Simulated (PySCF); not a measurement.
The same groups moved round the core (propene cyano+silyl). Isolated molecules, 0 K electronic values unless said otherwise. One relaxed conformer stands for each flexible species; it need not be the lowest. Strings in code marks are SMILES.

The numbers are results of B3LYP-D3(BJ)/def2-TZVP in PySCF, not measurements. All candidates: neutral, multiplicity 1. B3LYP has the VWN-RPA correlation part, as in Gaussian. Delta-SCF ions had no search for a lower state. Excitations are Tamm–Dancoff values on a coarser integration grid. The basis has no diffuse functions, so Rydberg states are missing or too high.

```json
{
  "S1 excitation (TDA)": "6.65 eV",
  "HOMO–LUMO gap": "6.88 eV",
  "vertical ionisation energy (Delta-SCF)": "10.20 eV"
}
```

**Question.** Say which member has these values.
(A) `C/C([SiH3])=C/C#N`
(B) `C/C(C#N)=C\[SiH3]`
(C) `N#CC/C=C\[SiH3]`
(D) `N#C/C=C\C[SiH3]`

**Answer.** C, `N#CC/C=C\[SiH3]`. The others give `C/C(C#N)=C\[SiH3]`: 5.94 eV, 5.80 eV, 9.94 eV; `N#C/C=C\C[SiH3]`: 5.97 eV, 5.84 eV, 9.60 eV; `C/C([SiH3])=C/C#N`: 5.88 eV, 5.88 eV, 9.88 eV
